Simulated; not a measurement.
Charge is removed step by step from the 5d3/2 level of the francium ion Fr16+, starting from [Xe] 4f14 5d(3/2: 3, 5/2: 0). Method: Dirac Kohn-Sham, PBE, spin-unpolarised, spherical densities, finite nucleus; Fermi nuclear charge, rms radius 5.6951 fm; computed with a radial shooting solver on a logarithmic mesh with Libxc functionals.

| removed (e) | E - E(0) (eV) | eigenvalue (eV) | E minus straight line (eV) |
|---|---|---|---|
| 0 | 0.000 | -337.40 | 0.000 |
| 0.1 | 33.865 | -339.91 | -1.138 |
| 0.2 | 67.983 | -342.43 | -2.025 |
| 0.3 | 102.35 | -344.96 | -2.659 |
| 0.4 | 136.97 | -347.49 | -3.040 |
| 0.5 | 171.85 | -350.02 | -3.169 |
| 0.6 | 206.98 | -352.56 | -3.044 |
| 0.7 | 242.36 | -355.10 | -2.665 |
| 0.8 | 278.00 | -357.64 | -2.031 |
| 0.9 | 313.89 | -360.19 | -1.143 |
| 1 | 350.04 | -362.74 | 0.000 |

Removing the whole electron costs 350.04 eV by Delta-SCF, against 337.40 eV from minus the eigenvalue at the starting occupation. Slater's transition state (half an electron removed) gives 350.02 eV. Integrating minus the eigenvalue over the occupation (Janak's theorem) gives 350.04 eV. The mean slope of the eigenvalue, de/dn, is 25.3 eV per electron. Ionisation energy of Fr16+ in the NIST Atomic Spectra Database: 349 eV (theoretical).

Beside tabulated values, note that spin-unpolarised runs miss the spin-polarisation part of the exchange energy of open shells.

Cost: 11 timed runs behind this needed 0.19 to 0.22 s of wall time each (median 0.2 s), on one thread (processor not recorded).
